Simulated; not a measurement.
The gradient vanishes at this geometry of PbF2.

```xyz
3

Pb     0.0000     0.0000    -0.9099
F      1.5524     0.0000     0.4549
F     -1.5524     0.0000     0.4549
```
Charge 0, spin multiplicity 1.

Minimum or saddle, according to PBE/def2-TZVP with def2 ECPs, restricted?

Minimum. Modes (cm⁻¹): 150, 501, 518. Spin–orbit coupling is left out, which matters for heavy atoms.
